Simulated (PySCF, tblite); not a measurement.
Isomers of C7H7N3. All values are computed: GFN2-xTB (tblite) harmonic vibrations without scaling, gas phase. Against measured fundamentals such values can be off by several per cent, at times by over 20. One conformer each.

Electronic energies: PBE0/pcSseg-1 single points on the GFN2-xTB geometries (PySCF, gas phase).

| SMILES | electronic energy, lowest = 0 (kJ/mol) |
| --- | --- |
| Cc1cccc2cnnn12 | 20.5 |
| Cn1nc2ccccc2n1 | 0.0 |
| CC[C@H](C#N)C(C#N)C#N | 128.2 |
| C=CCn1ccc(C#N)n1 | 110.1 |
| Cc1nncc(C#N)c1C | 76.1 |
| C#Cc1nncnc1CC | 250.0 |
| Cc1ccc2cnnn2c1 | 33.8 |
| N#Cc1ccnn1C1CC1 | 116.9 |

Question: How do GFN2-xTB zero-point energies change the relative energies?

Answer: 
```
               SMILES  ZPE (kJ/mol)  of it from modes above 1550 cm⁻¹  electronic (kJ/mol)  with ZPE, lowest = 0 (kJ/mol)  lowest mode (cm⁻¹)  rings
       Cn1nc2ccccc2n1         341.9                             147.3                  0.0                            0.0                  36      2
       Cc1cccc2cnnn12         341.0                             139.0                 20.5                           19.7                  89      2
       Cc1ccc2cnnn2c1         341.1                             139.0                 33.8                           33.0                  91      2
      Cc1nncc(C#N)c1C         332.6                             141.2                 76.1                           66.8                  85      1
     C=CCn1ccc(C#N)n1         334.5                             153.8                110.1                          102.7                  20      1
      N#Cc1ccnn1C1CC1         339.0                             145.0                116.9                          114.0                  39      2
CC[C@H](C#N)C(C#N)C#N         330.9                             168.3                128.2                          117.2                  45      0
        C#Cc1nncnc1CC         330.4                             142.5                250.0                          238.5                  49      1
```

The zero-point energies span 11.5 kJ/mol, from `C#Cc1nncnc1CC` to `Cn1nc2ccccc2n1`. The order is unchanged.

Question: And how do the electronic energies of GFN2-xTB itself compare?

Answer: `Cn1nc2ccccc2n1` 0.0; `Cc1cccc2cnnn12` 4.3; `Cc1ccc2cnnn2c1` 11.3; `Cc1nncc(C#N)c1C` 133.1; `C=CCn1ccc(C#N)n1` 168.3; `N#Cc1ccnn1C1CC1` 133.0; `CC[C@H](C#N)C(C#N)C#N` 280.7; `C#Cc1nncnc1CC` 238.4 kJ/mol, lowest = 0. Against the energies above, taken from the same isomer `Cn1nc2ccccc2n1`, the largest difference is 152.5 kJ/mol.

Question: What do entropy and thermal enthalpy add at 298.15 K and 1 bar (rigid rotor, harmonic oscillator, one conformer each)?

Answer: 
```
               SMILES  point group  symmetry number  S (J/(mol K))  H − H(0) (kJ/mol)  ZPE + H − H(0) − TS (kJ/mol)
       Cc1cccc2cnnn12           Cs                1          364.8              23.07                         255.3
       Cc1ccc2cnnn2c1           Cs                1          364.6              23.04                         255.4
      Cc1nncc(C#N)c1C           Cs                1          398.8              27.68                         241.4
      N#Cc1ccnn1C1CC1           Cs                1          388.2              25.07                         248.3
CC[C@H](C#N)C(C#N)C#N           C1                1          430.3              30.83                         233.4
        C#Cc1nncnc1CC           C1                1          407.2              27.97                         236.9
```

Not tabulated: `Cn1nc2ccccc2n1` (point group not settled); `C=CCn1ccc(C#N)n1` (lowest mode only 20 cm⁻¹).

Wall times with 17 atoms in the input, where recorded: PBE0/pcSseg-1 NMR shielding in PySCF (8 runs), 27 s to 2.2 min each. They ran on one thread of Arm Neoverse V1 or Arm Neoverse V2 (where recorded). Some hosts were shared with other jobs.
